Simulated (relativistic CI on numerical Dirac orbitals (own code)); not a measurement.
## Electric-dipole transitions in Lr LXVIII

Computed by Dirac-Coulomb-Breit CI, separate exchange-only KLI orbitals for each configuration, a model potential for QED, unscaled Slater integrals (own radial code, finite nucleus).

Configurations in the expansion (outside the closed core [Ar] 3d10): 4s2 4p6, 4s2 4p5 4d, 4s2 4p5 4f, 4s 4p6 4d, 4s 4p6 4f, 4s2 4p5 5s, 4p6 4d 4f, 4p6 4d2, 4p5 4d3, 4p5 4d2 4f, 4p5 4d2 5s, 4p6 4f2, 4p5 4d 4f2, 4p5 4f3, 4p5 4f2 5s. Double excitations out of closed p, d and f shells are left out; levels of such configurations are missing from the list, as are those of other unlisted configurations, and high levels can miss mixing partners.

| λ vac (nm) | Lower | Upper | A (s⁻¹) | gf | Branching (%) |
| --- | --- | --- | --- | --- | --- |
| 0.76395 | 4s2 4p6 1S_0 [1] | 4s2 4p5 5s 1P°_1 [35] | 3.22e+13 | 8.45e-01 | 99.9 |
| 1.4370 | 4s2 4p6 1S_0 [1] | 4s2 4p5 4d 3D°_1 [19] | 2.15e+13 | 2.00e+00 | 100.0 |
| 1.5703 | 4s2 4p5 4d 1D°_2 [7] | 4s 4p6 4d 1D_2 [25] | 8.42e+12 | 1.56e+00 | 40.2 |
| 1.5715 | 4s2 4p5 4d 3P°_0 [2] | 4s 4p6 4d 3D_1 [22] | 4.12e+12 | 4.58e-01 | 18.5 |
| 1.5758 | 4s2 4p5 4f 3D_1 [10] | 4s 4p6 4f 3F°_2 [30] | 5.49e+12 | 1.02e+00 | 25.4 |
| 1.5845 | 4s2 4p5 4d 3F°_3 [4] | 4s 4p6 4d 3D_2 [23] | 1.44e+13 | 2.71e+00 | 67.3 |
| 1.5849 | 4s2 4p5 4f 1F_3 [15] | 4s 4p6 4f 1F°_3 [33] | 7.54e+12 | 1.99e+00 | 35.1 |
| 1.5872 | 4s2 4p5 4f 3G_5 [14] | 4s 4p6 4f 3F°_4 [32] | 1.32e+13 | 4.49e+00 | 60.7 |
| 1.5874 | 4s2 4p5 4d 3D°_3 [8] | 4s 4p6 4d 1D_2 [25] | 6.46e+12 | 1.22e+00 | 30.8 |
| 1.5877 | 4s2 4p5 4f 3G_4 [11] | 4s 4p6 4f 3F°_3 [31] | 1.36e+13 | 3.60e+00 | 60.8 |
| 1.5891 | 4s2 4p5 4d 3F°_4 [6] | 4s 4p6 4d 3D_3 [24] | 1.29e+13 | 3.41e+00 | 62.4 |
| 1.5896 | 4s2 4p5 4d 3D°_2 [5] | 4s 4p6 4d 3D_2 [23] | 5.44e+12 | 1.03e+00 | 25.4 |
| 1.5913 | 4s2 4p5 4d 3P°_1 [3] | 4s 4p6 4d 3D_1 [22] | 9.27e+12 | 1.06e+00 | 41.5 |
| 1.5952 | 4s2 4p5 4f 3D_2 [12] | 4s 4p6 4f 3F°_2 [30] | 7.20e+12 | 1.37e+00 | 33.3 |
| 1.5968 | 4s2 4p5 4f 3F_4 [16] | 4s 4p6 4f 1F°_3 [33] | 5.58e+12 | 1.49e+00 | 26.0 |
| 1.5984 | 4s2 4p5 4f 1D_2 [17] | 4s 4p6 4f 1F°_3 [33] | 6.75e+12 | 1.81e+00 | 31.5 |
| 1.5990 | 4s2 4p5 4f 3F_3 [13] | 4s 4p6 4f 3F°_3 [31] | 5.45e+12 | 1.46e+00 | 24.4 |
| 1.6011 | 4s2 4p5 4d 3D°_2 [5] | 4s 4p6 4d 3D_1 [22] | 8.66e+12 | 9.99e-01 | 38.8 |
| 1.6053 | 4s2 4p5 4f 3F_3 [13] | 4s 4p6 4f 3F°_2 [30] | 6.50e+12 | 1.26e+00 | 30.1 |
| 1.6098 | 4s2 4p5 4f 3F_4 [16] | 4s 4p6 4f 3F°_4 [32] | 5.72e+12 | 2.00e+00 | 26.3 |
| 1.6152 | 4s2 4p5 4d 3D°_3 [8] | 4s 4p6 4d 3D_3 [24] | 5.69e+12 | 1.56e+00 | 27.5 |
| 1.6475 | 4s2 4p5 4d 1P°_1 [9] | 4s 4p6 4d 1D_2 [25] | 5.62e+12 | 1.14e+00 | 26.8 |
| 2.7442 | 4p6 4d2 3F_2 [36] | 4p6 4d 4f 1F°_3 [77] | 4.50e+12 | 3.56e+00 | n/a |
| 2.7946 | 4p6 4d2 3F_3 [40] | 4p6 4d 4f 3F°_3 [117] | 3.08e+12 | 2.52e+00 | n/a |
| 2.8013 | 4p6 4d2 3F_3 [40] | 4p6 4d 4f 3G°_4 [116] | 2.82e+12 | 2.99e+00 | n/a |
| 2.8374 | 4p6 4d2 3P_2 [41] | 4p6 4d 4f 3F°_3 [117] | 2.56e+12 | 2.17e+00 | n/a |
| 2.8610 | 4p6 4d2 1G_4 [42] | 4p6 4d 4f 3G°_4 [116] | 2.57e+12 | 2.84e+00 | n/a |
| 2.8646 | 4p6 4d2 1G_4 [42] | 4p6 4d 4f 1H°_5 [115] | 3.81e+12 | 5.15e+00 | n/a |
| 2.8787 | 4p6 4d2 3F_2 [36] | 4p6 4d 4f 3F°_2 [74] | 3.91e+12 | 2.43e+00 | n/a |
| 2.8850 | 4p5 4d3 3F°_3 [50] | 4p5 4d2 4f 3G_4 [159] | 2.74e+12 | 3.08e+00 | n/a |
| 2.9201 | 4s2 4p5 4d 3D°_2 [5] | 4s2 4p5 4f 3F_3 [13] | 1.21e+12 | 1.08e+00 | 76.5 |
| 2.9209 | 4s2 4p5 4d 3P°_1 [3] | 4s2 4p5 4f 3D_2 [12] | 8.99e+11 | 5.75e-01 | 62.8 |
| 2.9251 | 4s2 4p5 4d 3F°_2 [18] | 4s2 4p5 4f 3G_3 [26] | 1.47e+12 | 1.32e+00 | 96.1 |
| 2.9409 | 4s2 4p5 4d 3F°_3 [4] | 4s2 4p5 4f 3G_4 [11] | 1.46e+12 | 1.71e+00 | 96.9 |
| 3.0087 | 4p6 4d2 3F_4 [44] | 4p5 4d3 3D°_3 [137] | 3.12e+12 | 2.97e+00 | n/a |
| 3.0107 | 4s2 4p6 1S_0 [1] | 4s2 4p5 4d 1P°_1 [9] | 3.84e+12 | 1.57e+00 | 100.0 |
| 3.0252 | 4p6 4d2 1G_4 [42] | 4p5 4d3 1F°_3 [114] | 3.35e+12 | 3.22e+00 | n/a |
| 3.0560 | 4p6 4d2 3F_4 [44] | 4p5 4d3 3F°_4 [135] | 3.90e+12 | 4.92e+00 | n/a |
| 3.1281 | 4p6 4d2 1G_4 [42] | 4p5 4d3 3F°_4 [111] | 1.78e+12 | 2.35e+00 | n/a |
| 3.2628 | 4p6 4d2 3F_4 [44] | 4p5 4d3 3G°_5 [130] | 1.88e+12 | 3.30e+00 | n/a |
| 3.5421 | 4s2 4p5 4d 3P°_2 [20] | 4s2 4p5 4f 3D_3 [28] | 1.04e+12 | 1.37e+00 | 68.5 |
| 3.5431 | 4s2 4p5 4d 1D°_2 [7] | 4s2 4p5 4f 1F_3 [15] | 7.49e+11 | 9.86e-01 | 84.7 |
| 3.5531 | 4s2 4p5 4d 3F°_4 [6] | 4s2 4p5 4f 3G_5 [14] | 8.98e+11 | 1.87e+00 | 100.0 |
| 3.5697 | 4s2 4p5 4d 3D°_3 [8] | 4s2 4p5 4f 3F_4 [16] | 8.14e+11 | 1.40e+00 | 87.5 |
| 3.5768 | 4s2 4p5 4d 3F°_3 [21] | 4s2 4p5 4f 3G_4 [29] | 8.82e+11 | 1.52e+00 | 99.3 |

Terms are leading LS components. Brackets give the number of a level in order of energy, since labels repeat. The list gives strong lines, with weight on those to low levels, without lines whose two gauges differ by over a factor of 2.5, among the lowest 200 of 1757 levels, so that lines to higher ones, which can be the strongest, are missing. Levels whose partners in the same complex of configurations lie outside the list can be far off, and so can their lines. Rates are taken at the computed energies, electric ones in the length gauge.

At this charge energies of transitions that change n are usually good to better than 1 %, and those within a shell (Δn = 0) to a few per cent.

Task: From the table, what is the radiative lifetime of 4s 4p6 4d 1D_2?

Result: The listed rates from this level add up to about 2.05e+13 s⁻¹, 98 % of its decay; with all channels τ = 4.77e-14 s.

LS names give the leading component of a level, which can be under half, so a name can repeat, a term be missing and a line seem to break the LS rules.

Cost: the run behind this needed 1 s (wall time) on one thread of Intel Xeon 6975P-C (Granite Rapids). The host was shared with other jobs, which can slow a run.
